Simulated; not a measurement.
One change: `C[SiH2][SiH2]F` becomes `C[SiH2][SiH2][SiH2]F`.

PBE0-D4/def2-TZVP geometries, multiplicity 1. Each molecule was computed in one conformer, which needn't be the lowest.

| property | `C[SiH2][SiH2]F` |
| --- | --- |
| size of the dipole moment (PBE/def2-TZVPP) / D | 1.45 |
| LUMO energy (B3LYP/def2-TZVPP) / eV | -0.70 |
| size of the dipole moment (B3LYP/def2-TZVPP) / D | 1.49 |
| HOMO energy (PBE0/def2-TZVPP) / eV | -8.05 |
| LUMO energy (PBE0/def2-TZVPP) / eV | -0.51 |
| LUMO energy (PBE/def2-TZVPP) / eV | -1.37 |

Task: What does the change do to each property? (Best estimate.)

Result: the program gave:
| property | `C[SiH2][SiH2][SiH2]F` | shift |
| --- | --- | --- |
| size of the dipole moment (PBE/def2-TZVPP) / D | 0.58 | -0.87 |
| LUMO energy (B3LYP/def2-TZVPP) / eV | -0.89 | -0.19 |
| size of the dipole moment (B3LYP/def2-TZVPP) / D | 0.66 | -0.83 |
| HOMO energy (PBE0/def2-TZVPP) / eV | -7.83 | 0.22 |
| LUMO energy (PBE0/def2-TZVPP) / eV | -0.72 | -0.21 |
| LUMO energy (PBE/def2-TZVPP) / eV | -1.56 | -0.19 |

With PBE0 the HOMO rises by 0.22 eV and the LUMO falls by 0.21 eV, so the gap narrows by about 0.43 eV. PBE moves the HOMO by 0.13 eV and ωB97M-V by 0.30 eV. Dipoles are sizes alone; their direction can turn.

B3LYP here is the variant with VWN-RPA as its local correlation; programs differ in this.

Positive LUMOs are unbound, so they and the gaps depend on the basis.

Wall times of runs on species here (11 to 14 atoms): PBE0-D4/def2-TZVPP single point (2 runs), 2.1 s each on 2 to 4 threads, plus one NVIDIA H100 GPU for one of the runs; PBE0-D4/def2-TZVP vibrational analysis, 95 s on 4 threads. They ran on AMD EPYC 7B13 or AMD EPYC 7R13. The hosts and some GPUs were shared with other jobs. The program was a development build.
